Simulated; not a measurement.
Ionisation ladder of niobium, from Nb XXI to Nb XXIX. Each ion is in the ground configuration listed by NIST, and IE = E(next ion) - E(this ion). Method: scalar-relativistic Kohn-Sham, r2SCAN, spin-polarised, spherical densities, finite nucleus; open shells are filled with parallel spins first (spin-orbit coupling, left out, can overturn this in heavy ions); meta-GGA in the generalised Kohn-Sham scheme; Fermi nuclear charge, rms radius 4.324 fm; computed with a radial shooting solver on a logarithmic mesh with Libxc functionals.

species	configuration	E (hartree)	IE, Delta-SCF (eV)	-e(HOMO) (eV)	HOMO	<r> HOMO (bohr)	IE, NIST (eV)	kind	error (eV)
Nb XXI	[Ar] 3d3	-3597.55231	878.25	849.09	3d up	0.368	877	theory	+1.2
Nb XXII	[Ar] 3d2	-3565.27737	937.61	907.94	3d up	0.362	940	theory	-2.4
Nb XXIII	[Ar] 3d1	-3530.82093	997.89	967.81	3d up	0.357	1000	theory	-2.1
Nb XXIV	[Ar]	-3494.14914	1186.3	1159.3	3p	0.390	1176	semi-emp.	+10.3
Nb XXV	[Ne] 3s2 3p5	-3450.55341	1240.7	1213.9	3p down	0.386	1231	semi-emp.	+10.1
Nb XXVI	[Ne] 3s2 3p4	-3404.95737	1294.3	1268.1	3p down	0.383	1294	semi-emp.	+0.6
Nb XXVII	[Ne] 3s2 3p3	-3357.39395	1372.4	1344.1	3p up	0.378	1368	semi-emp.	+4.4
Nb XXVIII	[Ne] 3s2 3p2	-3306.95794	1429.5	1401.3	3p up	0.375	1439	semi-emp.	-9.5
Nb XXIX	[Ne] 3s2 3p1	-3254.42631	1485.5	1458.1	3p up	0.372	1488	semi-emp.	-2.5

Reference values: NIST Atomic Spectra Database (exp. = measured, semi-emp. = semi-empirical, theory = theoretical value adopted there). Errors are taken from the NIST values before rounding. The ionisation energy per charge of the ion left behind rises most, in proportion, at Nb XXIV ([Ar]), from 43.387 to 49.429 eV. Against the entries that are not theoretical the mean signed error is +0.2 % and the largest +0.9 %. Open shells are spherical and high-spin; term and fine-structure splittings are not resolved.

Run times: 10 timed runs behind this needed 0.06 to 2.3 s of wall time each (median 0.08 s), on one thread (processor not recorded).
